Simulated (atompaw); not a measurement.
# Building the PAW (atompaw) potential for lutetium (Lu) (PBE, scalar-relativistic).

| Quantity | Value |
| --- | --- |
| Element | Lu (Z = 71) |
| Generator | atompaw 4.2.0.5 |
| Type | PAW |
| Functional | PBE |
| Relativity | scalar-relativistic |
| Frozen core | [Xe] |
| Valence charge | 17 |
| Reference configuration | 4f14 5d1 6s2 6p0 |
| Partial waves | 6s (bound): rc 3.00 bohr; 6s channel at 0.85 Ry: rc 3.00 bohr; 6p (bound, empty): rc 3.00 bohr; 6p channel at 1.3 Ry: rc 3.00 bohr; 5d (bound): rc 2.20 bohr; 5d channel at 0.4 Ry: rc 3.00 bohr; 4f (bound): rc 1.15 bohr; 4f channel at -0.4 Ry: rc 1.15 bohr |
| Local potential | bessel scheme, radius 2.80 bohr |
| Core correction | smooth core density matched at 1.85 bohr |
| Augmentation charge | sinc compensation charge, radius 2.45 bohr; PAW radius 3.00 bohr; waves and projectors: custom rrkj vanderbiltortho |

(1) Estimate the cutoffs (Ry, on a coarse ladder) from which the occupation-weighted sum of valence levels, in a spherical-Bessel basis at the reference potential, stays within 10 and 1 mRy of its value at 400 Ry.

(2) Does the potential have ghost states?

(3) Is the overlap operator S = 1 + Σ q|β⟩⟨β| positive definite (Bessel basis up to 400 Ry)?

(4) Which valence shell sets the plane-wave cutoff?

## Answers

(1) 160 Ry and 230 Ry.

(2) No extra level below or beside the all-electron valence levels (s, p, d, f tested). The logarithmic derivative shows an extra or strongly shifted pseudo pole above the reference energy (p near 0.94 Ry).

(3) Yes: its lowest eigenvalue is 0.35 (d channel).

(4) 4f: its level needs 160 Ry to come within 1 mRy, against 21 Ry for 5d.

Timing: the atompaw run behind this took 10 s of wall time on one thread (processor not recorded).
